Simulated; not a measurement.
The gradient vanishes at this geometry of [GeH4]+.

```xyz
5

Ge    -0.3783     0.0000     0.6682
H      0.8934     0.0000    -0.4026
H      0.6118     1.0677    -0.1158
H     -1.7386     0.0000    -0.0343
H      0.6118    -1.0677    -0.1158
```
Charge +1, spin multiplicity 2.

### Question
Is this stationary point a minimum or a saddle point for Hartree-Fock/def2-TZVP, unrestricted as run? Give the evidence from the Hessian.

### Answer
First-order saddle, 2250i cm⁻¹. Harmonic wavenumbers (cm⁻¹): 2250i, 705, 802, 1214, 1310, 1906, 1913, 2074, 2165. The lowest imaginary mode moves mainly H2, H3, H5. Stepping along it and relaxing lowers the energy by 40.3 kcal/mol: it ends as a unit of GeH2 + H2 held by a long Ge1···H3 bond of 2.13 Å (total charge +1); an H2 unit (H2–H3 0.76 Å) sits side-on at Ge1, and the point group is then Cs (minimum). At the final point <S²> = 0.76. At the end point: Which piece holds the charge and spin is not read from the run.
